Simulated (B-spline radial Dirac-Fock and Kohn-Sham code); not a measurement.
## Dipole and non-dipole photoemission parameters of Bk⁴⁺ 3d5/2

System: the Bk⁴⁺ ion, [Rn] 5f7; threshold 4178.4 eV (orbital energy of the model). Method: Dirac-Hartree-Slater photoionisation with a Latter tail; cross sections with all multipoles, angular parameters from the dipole term and its interference with E2. Computed with a radial B-spline solver.

The run's input, task.json:

```json
{"items": [{
  "Z": 97,
  "q": 4,
  "cfg": [[1, 0, 2], [2, 0, 2], [2, 1, 6], [3, 0, 2], [3, 1, 6], [3, 2, 10], [4, 0, 2], [4, 1, 6], [4, 2, 10], [4, 3, 14], [5, 0, 2], [5, 1, 6], [5, 2, 10], [5, 3, 7], [6, 0, 2], [6, 1, 6]],
  "A": 247,
  "rrms": 5.8153,
  "do": "xps",
  "hv": [80, 85.0, 117.0, 149.0, 150, 235.0, 286.0, 347.0, 400, 439.0, 467.0, 598.0, 771.0, 800, 1000, 1040.0, 1560.0, 3760.0, 4330.0, 5414.7, 6000, 6730.0, 7160.0, 8220.0, 8790.0, 9560.0, 12000, 12400.0, 12600.0]
}]}
```

Run with: `python xray2_run.py task.json out`

For linearly polarised light dσ/dΩ = σ/(4π) [1 + β P₂(cos θ) + (δ + γ cos²θ) sin θ cos φ], with θ from the polarisation vector and φ the angle between the beam and the projection of the electron momentum on the plane normal to the polarisation.

```tsv
hν (eV)	σ (kb)	β	γ	δ
4330	213	0.452	-0.166	-0.047
5414.7	115	1.018	-0.314	0.007
6000	85.4	1.122	-0.180	0.037
6730	61.0	1.191	0.013	0.063
7160	50.7	1.215	0.127	0.076
8220	?	?	?	?
8790	27.1	1.250	0.526	0.112
9560	20.9	1.251	0.695	0.126
12000	10.1	1.225	1.152	0.167
12400	9.04	1.218	1.217	0.173
12600	8.58	1.215	1.249	0.176
```

**Question.** Give the values at 8220 eV.

**Answer.** σ = 33.4 kb, β = 1.245, γ = 0.394, δ = 0.100.
